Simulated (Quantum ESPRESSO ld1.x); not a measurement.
The numbers below are computed, except where a source is named.
Problem. The mean radii <r> (bohr) of the occupied orbitals of an atom or ion are listed with their occupations. Level of theory: Dirac Kohn-Sham, LDA (Slater exchange, Perdew-Zunger correlation), spin-unpolarised, spherical densities, point nucleus (ld1.x of Quantum ESPRESSO 7.5).

| orbital | occ. | <r> |
|---|---|---|
| 1s1/2 | 2 | 0.01343 |
| 2s1/2 | 2 | 0.05557 |
| 2p1/2 | 2 | 0.04494 |
| 2p3/2 | 4 | 0.05531 |
| 3s1/2 | 2 | 0.1447 |
| 3p1/2 | 2 | 0.1359 |
| 3p3/2 | 4 | 0.1545 |
| 3d3/2 | 4 | 0.1331 |
| 3d5/2 | 6 | 0.1385 |
| 4s1/2 | 2 | 0.3135 |
| 4p1/2 | 2 | 0.3114 |
| 4p3/2 | 4 | 0.3478 |
| 4d3/2 | 4 | 0.3431 |
| 4d5/2 | 6 | 0.3538 |
| 4f5/2 | 6 | 0.3394 |
| 4f7/2 | 8 | 0.3444 |
| 5s1/2 | 2 | 0.6278 |
| 5p1/2 | 2 | 0.6451 |
| 5p3/2 | 4 | 0.7064 |
| 5d3/2 | 1.2 | 0.7491 |
| 5d5/2 | 1.8 | 0.7661 |

Name the element and its charge. Open shells, if any, are shared by 2j + 1.

Solution. Z = 93, neptunium, charge +22: Np22+ in [Xe] 4f14 5d3. The 1s radius gives Z: for a bare nucleus <r> = (2 gamma + 1)/(2Z) with gamma = sqrt(1 - (Z/c)^2), 0.01327 bohr for Z = 93, and screening makes it slightly larger (0.01343 here). The occupations add up to 71, and the charge is Z minus that.

Run time: the calculation behind this needed 0.8 s (wall time) on one thread (processor not recorded).
